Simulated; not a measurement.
Molecule: hydrogen fluoride with 2 CH3OH, C₂H₉FO₂, net charge 0, singlet state. 
Geometry from a B3LYP-D3(BJ)/def2-TZVP optimisation:
```
O
H 1 0.9704
C 1 1.4254 2 109.16
H 3 1.0887 1 107.18 2 -177.92
H 3 1.0932 4 108.65 1 120.20
H 3 1.0938 4 108.93 5 118.78
F 2 2.0014 1 140.84 3 120.89
H 7 0.9709 2 84.29 1 4.93
O 8 1.5625 7 162.56 2 4.41
H 9 0.9805 8 92.93 7 -7.52
C 9 1.4285 10 109.63 1 -114.21
H 11 1.0883 9 107.28 10 175.40
H 11 1.0920 12 108.90 9 -119.77
H 11 1.0931 12 109.10 13 -119.29
```
Charge 0, spin multiplicity 1.

Quantity: vertical triplet-singlet gap (E(triplet) - E(singlet); each state is the SCF solution reached for its spin), in kJ/mol. Cores are frozen in the correlated levels unless marked. UHF or UKS for open shells. Spin-orbit coupling is left out. No relativistic terms. Basis-set limits of correlation are two-point, X^-3; Hartree-Fock from the larger set. The bracket is a focal-point correction in the basis named.

Level to compare with: RI-MP2/CBS(aug-cc-pVTZ,aug-cc-pVQZ)+[CCSD(T)-MP2]/aug-cc-pVTZ, 732.6 kJ/mol. It is a level with limits of its own, and the differences hold the functionals' basis error too.

Task: Rank these functionals by how close they come to RI-MP2/CBS(aug-cc-pVTZ,aug-cc-pVQZ)+[CCSD(T)-MP2]/aug-cc-pVTZ, closest first: BHLYP/def2-TZVPD; PBE/def2-TZVPD; B3LYP/def2-TZVPD; wB97X-V/def2-TZVPD.

Result: wB97X-V/def2-TZVPD (range-separated hybrid with VV10, 737.7 kJ/mol, difference 5.1), BHLYP/def2-TZVPD (global hybrid, 713.5 kJ/mol, difference -19.1), B3LYP/def2-TZVPD (global hybrid, 681.3 kJ/mol, difference -51.3), PBE/def2-TZVPD (GGA, 620.8 kJ/mol, difference -111.8)
